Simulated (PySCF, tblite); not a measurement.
Isomers of C6H9OPS, one GFN2-xTB conformer each. Single-point energies are computed at PBE0/pcSseg-1 (PySCF, gas phase, no added dispersion term), electronic only.

Question: Rank them by PBE0/pcSseg-1 energy, lowest first (kJ/mol).
A. `[CH3:1][CH2:2][c:3]1[p:4][cH:5][s:6][c:7]1[O:8][CH3:9]` with C1–C2–C3–P4 -89°, S6–C7–O8–C9 -1°
B. `[OH:1][CH2:2][P:3]1(=[S:4])[CH:5]=[CH:6][CH2:7][CH:8]=[CH:9]1` with H–O1–C2–P3 47°, O1–C2–P3–S4 -49°
C. `[CH3:1][P:2]([CH3:3])(=[O:4])[c:5]1[cH:6][cH:7][cH:8][s:9]1` with C1–P2–C5–C6 -124°
D. `[CH3:1][CH2:2][P@@H:3](=[O:4])[c:5]1[cH:6][cH:7][cH:8][s:9]1` with C1–C2–P3–O4 59°, C2–P3–C5–C6 -127°
E. `[CH3:1][CH2:2][c:3]1[o:4][cH:5][c:6]([S:7][CH3:8])[p:9]1` with C1–C2–C3–O4 -81°, C5–C6–S7–C8 179°
F. `[CH:1]#[C:2][P:3]1(=[S:4])[CH2:5][CH2:6][O:7][CH2:8][CH2:9]1` with C2–P3–C5–C6 61°, P3–C5–C6–O7 59°, C5–C6–O7–C8 -70°, C6–O7–C8–C9 70°

Answer: C (0.0), D (50.2), B (105.7), E (132.0), A (142.6), F (206.1).

As drawn, the lowest has an aromatic ring and a P=O bond, which the highest lacks; the highest has a C≡C bond, which the lowest lacks. GFN2-xTB itself gives, in the same order: 0.0, 8.0, 172.7, 146.5, 164.5, 215.2. Both levels put the same isomer lowest; measured from each level's own lowest isomer, the values differ by up to 67.0 kJ/mol (OCP1(=S)C=CCC=C1: 172.7 against 105.7).

Which frontier levels, dipoles and rotational constants go with these structures?

| SMILES | HOMO (eV, PBE0/pcSseg-1) | LUMO (eV) | dipole (D) | A, B, C (MHz) |
| --- | --- | --- | --- | --- |
| CP(C)(=O)c1cccs1 | -7.28 | -1.05 | 3.62 | 2233, 869.6, 757.9 |
| CC[P@@H](=O)c1cccs1 | -7.33 | -1.16 | 3.59 | 2583, 748.4, 615.8 |
| OCP1(=S)C=CCC=C1 | -6.53 | -0.93 | 5.51 | 1846, 892.7, 809.0 |
| CCc1occ(SC)p1 | -6.00 | -0.82 | 1.02 | 3027, 657.9, 571.8 |
| CCc1pcsc1OC | -6.30 | -1.09 | 2.63 | 1399, 1235, 698.0 |
| C#CP1(=S)CCOCC1 | -6.59 | -0.60 | 4.14 | 1693, 962.9, 829.4 |

What happens when harmonic zero-point energies from GFN2-xTB frequencies are added?

```
             SMILES  ZPE (kJ/mol)  electronic (kJ/mol)  with ZPE (kJ/mol)
   CP(C)(=O)c1cccs1         350.3                  0.0                0.0
CC[P@@H](=O)c1cccs1         352.1                 50.2               52.1
   OCP1(=S)C=CCC=C1         353.1                105.7              108.5
      CCc1occ(SC)p1         358.2                132.0              140.0
        CCc1pcsc1OC         358.6                142.6              150.9
    C#CP1(=S)CCOCC1         355.0                206.1              210.9
```

The zero-point energies span 8.3 kJ/mol. The order is unchanged.

Wall times with 18 atoms in the input, where recorded: PBE0/pcSseg-1 NMR shielding in PySCF (6 runs), 38 s to 2.5 min each. They ran on one thread of Arm Neoverse V1 (where recorded). Each time covers all that its run computed. Some hosts were shared, so the times are rough.
